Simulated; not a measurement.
Geometry (Å), basis def2-TZVP:
```xyz
9

C     -1.12649     0.11817     0.21514
C      0.15269    -0.42029    -0.35128
C      1.36766     0.11539    -0.06856
O      1.67000     1.09683     0.66704
H     -1.67001    -0.62408     0.82121
H     -0.88096     0.96522     0.85318
H     -1.82516     0.46461    -0.56292
H      0.07917    -1.27875    -1.01446
H      2.22443    -0.41976    -0.59151
```

Output of a run of the program:

```
WARN dft: RAYON_NUM_THREADS=4 ignored (pool sized by the plan → 4); use --threads N
Functional definition: B3LYP
integrals: 0.05 GiB planned
911 factors; their error is unknown
mean field: 0.59 GiB planned
mean field evaluation 1: about -5237.1537 eV, gradient 4.4e1 eV
mean field evaluation 2: about -5233.0188 eV, gradient 6.0e1 eV
mean field evaluation 4: about -5241.7009 eV, gradient 3.2e0 eV
mean field evaluation 8: about -5241.7109 eV, gradient 4.6e-1 eV
mean field evaluation 16: about -5241.7112 eV, gradient 2.1e-5 eV
mean field -5241.71115856 eV, -192.6293321176 hartree, gradient 2.1e-5 eV, S^2 0.000000; 0 other end points of the search recorded, 0 dependent functions left out
the calculation of the forces begins
reference -5241.71139596 eV, -192.6293408421 hartree; 16, 16 occupied and 138, 138 virtual orbitals, 911 factors
relax step   1: F+E_penalty+E_count = -5241.95358041 eV  Δ(F+E_penalty+E_count) = +0.000e0 eV  max|allowed force component| = 9.885e-1 eV/Å  Δτ_max = 0.0000 Å  (28 SCF iters, accepted)
these checks for a lower state are left out or cut short: starts, cluster_reference, orbital_swaps, neighbouring_geometries, increment
integrals: 0.05 GiB planned
911 factors; their error is unknown
mean field: 0.58 GiB planned
mean field -5241.72773708 eV, -192.6299413670 hartree, gradient 1.1e-5 eV, S^2 0.000000; 0 other end points of the search recorded, 0 dependent functions left out
the calculation of the forces begins
reference -5241.72797444 eV, -192.6299500900 hartree; 16, 16 occupied and 138, 138 virtual orbitals, 911 factors
relax step   2: F+E_penalty+E_count = -5241.96937098 eV  Δ(F+E_penalty+E_count) = -1.579e-2 eV  max|allowed force component| = 4.170e-1 eV/Å  Δτ_max = 0.0178 Å  (32 SCF iters, accepted)
these checks for a lower state are left out or cut short: starts, cluster_reference, orbital_swaps, neighbouring_geometries, increment
integrals: 0.05 GiB planned
911 factors; their error is unknown
mean field: 0.58 GiB planned
mean field -5241.72735419 eV, -192.6299272961 hartree, gradient 1.1e-5 eV, S^2 0.000000; 0 other end points of the search recorded, 0 dependent functions left out
the calculation of the forces begins
reference -5241.72759127 eV, -192.6299360086 hartree; 16, 16 occupied and 138, 138 virtual orbitals, 911 factors
relax step   3: F+E_penalty+E_count = -5241.96865266 eV  Δ(F+E_penalty+E_count) = +7.183e-4 eV  max|allowed force component| = 2.419e-1 eV/Å  Δτ_max = 0.0199 Å  (33 SCF iters, rejected (line search))
these checks for a lower state are left out or cut short: starts, cluster_reference, orbital_swaps, neighbouring_geometries, increment
integrals: 0.05 GiB planned
911 factors; their error is unknown
mean field: 0.58 GiB planned
mean field evaluation 32: about -5241.7372 eV, gradient 9.0e-1 eV
mean field -5241.73092006 eV, -192.6300583395 hartree, gradient 1.1e-5 eV, S^2 0.000000; 0 other end points of the search recorded, 0 dependent functions left out
the calculation of the forces begins
reference -5241.73115710 eV, -192.6300670504 hartree; 16, 16 occupied and 138, 138 virtual orbitals, 911 factors
relax step   4: F+E_penalty+E_count = -5241.97233543 eV  Δ(F+E_penalty+E_count) = -2.964e-3 eV  max|allowed force component| = 4.664e-2 eV/Å  Δτ_max = 0.0097 Å  (34 SCF iters, accepted)
these checks for a lower state are left out or cut short: starts, cluster_reference, orbital_swaps, neighbouring_geometries, increment
integrals: 0.05 GiB planned
911 factors; their error is unknown
mean field: 0.58 GiB planned
mean field -5241.73103857 eV, -192.6300626946 hartree, gradient 1.1e-5 eV, S^2 0.000000; 0 other end points of the search recorded, 0 dependent functions left out
the calculation of the forces begins
reference -5241.73127549 eV, -192.6300714013 hartree; 16, 16 occupied and 138, 138 virtual orbitals, 911 factors
relax step   5: F+E_penalty+E_count = -5241.97247754 eV  Δ(F+E_penalty+E_count) = -1.421e-4 eV  max|allowed force component| = 1.672e-2 eV/Å  Δτ_max = 0.0033 Å  (35 SCF iters, accepted)
these checks for a lower state are left out or cut short: starts, cluster_reference, orbital_swaps, neighbouring_geometries, increment
integrals: 0.05 GiB planned
911 factors; their error is unknown
mean field: 0.58 GiB planned
mean field -5241.73102343 eV, -192.6300621383 hartree, gradient 1.1e-5 eV, S^2 0.000000; 0 other end points of the search recorded, 0 dependent functions left out
the calculation of the forces begins
reference -5241.73126031 eV, -192.6300708433 hartree; 16, 16 occupied and 138, 138 virtual orbitals, 911 factors
relax step   6: F+E_penalty+E_count = -5241.97250598 eV  Δ(F+E_penalty+E_count) = -2.844e-5 eV  max|allowed force component| = 3.081e-3 eV/Å  Δτ_max = 0.0021 Å  (34 SCF iters, accepted)
these checks for a lower state are left out or cut short: starts, cluster_reference, orbital_swaps, neighbouring_geometries, increment
integrals: 0.05 GiB planned
911 factors; their error is unknown
mean field: 0.58 GiB planned
mean field -5241.73102542 eV, -192.6300622114 hartree, gradient 1.1e-5 eV, S^2 0.000000; 0 other end points of the search recorded, 0 dependent functions left out
the calculation of the forces begins
reference -5241.73126229 eV, -192.6300709162 hartree; 16, 16 occupied and 138, 138 virtual orbitals, 911 factors
relax step   7: F+E_penalty+E_count = -5241.97250639 eV  Δ(F+E_penalty+E_count) = -4.142e-7 eV  max|allowed force component| = 1.205e-3 eV/Å  Δτ_max = 0.0002 Å  (35 SCF iters, accepted)
integrals: 0.05 GiB planned
911 factors; their error is unknown
mean field: 0.58 GiB planned
mean field evaluation 64: about -5241.7310 eV, gradient 5.6e-3 eV
mean field -5241.73102542 eV, -192.6300622114 hartree, gradient 1.1e-5 eV, S^2 0.000000; 1 other end points of the search recorded, 0 dependent functions left out
the calculation of the forces begins
reference -5241.73126229 eV, -192.6300709162 hartree; 16, 16 occupied and 138, 138 virtual orbitals, 911 factors
Total energy: -5241.97274326 eV, -192.6389451781 hartree
Atom 0 at    -1.129110     0.113182     0.211827 Å, force    -0.001205    -0.000235     0.000088 eV/Å
Atom 1 at     0.146685    -0.431379    -0.360223 Å, force    -0.000861    -0.000632    -0.000477 eV/Å
Atom 2 at     1.378852     0.114927    -0.071648 Å, force     0.000937    -0.000094     0.000012 eV/Å
Atom 3 at     1.676481     1.101359     0.668402 Å, force     0.000492    -0.000673    -0.000665 eV/Å
Atom 4 at    -1.687100    -0.610925     0.829811 Å, force     0.000404    -0.000073     0.000301 eV/Å
Atom 5 at    -0.882599     0.964178     0.852823 Å, force    -0.000125     0.000034    -0.000023 eV/Å
Atom 6 at    -1.842851     0.472856    -0.548982 Å, force     0.000273     0.000308    -0.000223 eV/Å
Atom 7 at     0.106693    -1.288200    -1.027936 Å, force     0.000259     0.000516     0.000292 eV/Å
Atom 8 at     2.224288    -0.418661    -0.586242 Å, force    -0.000174     0.000850     0.000695 eV/Å
Dipole moment:    -0.505930    -0.270952    -0.155103 e Å
```

Q: Write an input that produces this run.

A: One answer among several that fit: 
Input:
```yaml
crystal:
  periodic: [false, false, false]
  atoms:
    - {symbol: C, position_ang: [-1.12648956, 0.11816742, 0.21514229]}
    - {symbol: C, position_ang: [0.15268732, -0.42028532, -0.35128046]}
    - {symbol: C, position_ang: [1.36766201, 0.11538987, -0.06856300]}
    - {symbol: O, position_ang: [1.66999953, 1.09683262, 0.66704350]}
    - {symbol: H, position_ang: [-1.67000776, -0.62408260, 0.82121129]}
    - {symbol: H, position_ang: [-0.88095580, 0.96521753, 0.85317633]}
    - {symbol: H, position_ang: [-1.82516201, 0.46461282, -0.56292098]}
    - {symbol: H, position_ang: [0.07917372, -1.27875210, -1.01446222]}
    - {symbol: H, position_ang: [2.22443063, -0.41976236, -0.59151465]}
basis:
  gaussian:
    orbitals: def2-TZVP
hamiltonian:
  xc: b3lyp
  dispersion: d3bj
total_charge: -1
relax: {f_tol: 0.002, max_steps: 150}
```
